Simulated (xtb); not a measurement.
xtb input (GFN1-xTB):

```bash
xtb mol.xyz --gfn 1 --sp --chrg 0 --uhf 0
```
mol.xyz:
```
2

Cd    -0.00000000    -0.00000000    -0.99187572
Se     0.00000000     0.00000000     1.40029513
```

End of the output:

```
         :::::::::::::::::::::::::::::::::::::::::::::::::::::
         ::                     SUMMARY                     ::
         :::::::::::::::::::::::::::::::::::::::::::::::::::::
         :: total energy              -4.193661791850 Eh    ::
         :: gradient norm              0.033089730992 Eh/a0 ::
         :: HOMO-LUMO gap              2.073045890900 eV    ::
         ::.................................................::
         :: SCC energy                -4.199150548944 Eh    ::
         :: -> electrostatic           0.002445614144 Eh    ::
         :: repulsion energy           0.005974855969 Eh    ::
         :: dispersion energy         -0.000486098875 Eh    ::
         :: halogen bond corr.         0.000000000000 Eh    ::
         :: add. restraining           0.000000000000 Eh    ::
         :: total charge               0.000000000000 e     ::
         :::::::::::::::::::::::::::::::::::::::::::::::::::::

           -------------------------------------------------
          |                Property Printout                |
           -------------------------------------------------

    * Orbital Energies and Occupations

         #    Occupation            Energy/Eh            Energy/eV
      -------------------------------------------------------------
         1        2.0000           -0.8079015             -21.9841
         2        2.0000           -0.4669954             -12.7076
         3        2.0000           -0.3536186              -9.6225
         4        2.0000           -0.3536186              -9.6225 (HOMO)
         5                         -0.2774355              -7.5494 (LUMO)
         6                         -0.1049176              -2.8550
         7                         -0.1049176              -2.8550
         8                          0.0088030               0.2395
         9                          0.0088030               0.2395
        10                          0.0216662               0.5896
        11                          0.0216662               0.5896
        12                          0.0281682               0.7665
        13                          0.1284339               3.4949
      -------------------------------------------------------------
                  HL-Gap            0.0761830 Eh            2.0730 eV
             Fermi-level           -0.3155270 Eh           -8.5859 eV

  Mulliken/CM5 charges         n(s)   n(p)   n(d)
     1Cd    0.14088  0.20438   1.481  0.378  0.000
     2Se   -0.14088 -0.20438   1.936  4.211 -0.006

Wiberg/Mayer (AO) data.
largest (>0.10) Wiberg bond orders for each atom

 ---------------------------------------------------------------------------
     #   Z sym  total        # sym  WBO       # sym  WBO       # sym  WBO
 ---------------------------------------------------------------------------
Note: The following floating-point exceptions are signalling: IEEE_DENORMAL
normal termination of xtb
     1  48 Cd   1.465 --     2 Se   1.465
     2  34 Se   1.465 --     1 Cd   1.465
 ---------------------------------------------------------------------------

Topologies differ in total number of bonds
Writing topology from bond orders to xtbtopo.mol

 dipole moment from electron density (au)
     X       Y       Z
  -0.0000   0.0000  -1.3576  total (Debye):    3.451

           -------------------------------------------------
          | TOTAL ENERGY               -4.193661791850 Eh   |
          | GRADIENT NORM               0.033089730992 Eh/α |
          | HOMO-LUMO GAP               2.073045890900 eV   |
           -------------------------------------------------

------------------------------------------------------------------------
------------------------------------------------------------------------
 total:
 SCF:
```
